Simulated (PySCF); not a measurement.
**$^{29}$Si chemical shifts**

How the numbers were obtained: structure optimised with GFN2-xTB, NMR shieldings at PBE0/pcSseg-1/GIAO, in PySCF 2.14.0 with density-fitted response routines (in vacuum, one conformer, one averaged value for each set of equivalent atoms, relativity neglected).

Shieldings were converted by a linear fit to measured shifts: $^{29}$Si: δ = 279.94 − 0.822σ (rms 8.9 ppm, 72 shifts, 25.8 ppm with the 6 outliers that the fit left out vs TMS, solution or neat liquid). Occasional misses reach two or three times the rms, and more in compound classes unlike the fitted ones.

Give the $^{29}$Si shifts of `CC[Si]1(C[SiH3])CSC1`, `COC[SiH2][SiH3]`, `CS/C=C/[C@@H](C)[SiH2][SiH3]`, `O[Si](O)(C#C[SiH3])O[SiH3]`, `C[Si@@H]1CC(C)(C)[SiH2]S1`, `COC([SiH3])[SiH3]`, `CS[Si@@H](CF)[C@@H](F)C[SiH3]`, `CC[P@](C)(=O)C[SiH3]`, `C[SiH2][Si@@](O)([SiH3])O[SiH3]`.

Answers


```
                                                         compound                                             environment  δ (ppm)
       [CH3:1][CH2:2][Si:3]1([CH2:4][SiH3:5])[CH2:6][S:7][CH2:8]1        Si3: silicon bonded to 4 C, in a 4-membered ring     14.7
       [CH3:1][CH2:2][Si:3]1([CH2:4][SiH3:5])[CH2:6][S:7][CH2:8]1                           Si5: silicon bonded to C, 3 H    -74.1
                              [CH3:1][O:2][CH2:3][SiH2:4][SiH3:5]                       Si4: silicon bonded to C, Si, 2 H    -67.5
                              [CH3:1][O:2][CH2:3][SiH2:4][SiH3:5]                          Si5: silicon bonded to Si, 3 H   -104.6
     [CH3:1][S:2]/[CH:3]=[CH:4]/[C@@H:5]([CH3:6])[SiH2:7][SiH3:8]                       Si7: silicon bonded to C, Si, 2 H    -56.7
     [CH3:1][S:2]/[CH:3]=[CH:4]/[C@@H:5]([CH3:6])[SiH2:7][SiH3:8]                          Si8: silicon bonded to Si, 3 H   -105.7
           [OH:1][Si:2]([OH:3])([C:4]#[C:5][SiH3:6])[O:7][SiH3:8]                           Si8: silicon bonded to O, 3 H    -42.4
           [OH:1][Si:2]([OH:3])([C:4]#[C:5][SiH3:6])[O:7][SiH3:8]                           Si2: silicon bonded to C, 3 O    -75.1
           [OH:1][Si:2]([OH:3])([C:4]#[C:5][SiH3:6])[O:7][SiH3:8]                           Si6: silicon bonded to C, 3 H    -88.8
    [CH3:1][Si@@H:2]1[CH2:3][C:4]([CH3:5])([CH3:6])[SiH2:7][S:8]1  Si2: silicon bonded to 2 C, S, H, in a 5-membered ring     11.1
    [CH3:1][Si@@H:2]1[CH2:3][C:4]([CH3:5])([CH3:6])[SiH2:7][S:8]1  Si7: silicon bonded to C, S, 2 H, in a 5-membered ring     -4.7
                                                COC([SiH3])[SiH3]                           silicon bonded to C, 3 H (×2)    -70.7
[CH3:1][S:2][Si@@H:3]([CH2:4][F:5])[C@@H:6]([F:7])[CH2:8][SiH3:9]                        Si3: silicon bonded to 2 C, S, H    -15.1
[CH3:1][S:2][Si@@H:3]([CH2:4][F:5])[C@@H:6]([F:7])[CH2:8][SiH3:9]                           Si9: silicon bonded to C, 3 H    -68.3
                                             CC[P@](C)(=O)C[SiH3]                                silicon bonded to C, 3 H    -73.1
           [CH3:1][SiH2:2][Si@@:3]([OH:4])([SiH3:5])[O:6][SiH3:7]                        Si3: silicon bonded to 2 O, 2 Si      3.7
           [CH3:1][SiH2:2][Si@@:3]([OH:4])([SiH3:5])[O:6][SiH3:7]                           Si7: silicon bonded to O, 3 H    -45.1
           [CH3:1][SiH2:2][Si@@:3]([OH:4])([SiH3:5])[O:6][SiH3:7]                       Si2: silicon bonded to C, Si, 2 H    -76.6
           [CH3:1][SiH2:2][Si@@:3]([OH:4])([SiH3:5])[O:6][SiH3:7]                          Si5: silicon bonded to Si, 3 H   -109.5
```

Run times: 9 timed runs behind this (PBE0/pcSseg-1 NMR shielding; inputs of 15 to 22 atoms) took 12 to 99 s of wall time each (median 60 s), on one thread of various Arm Neoverse and Intel Xeon processors (where recorded). Some hosts were shared with other jobs, which can slow a run.
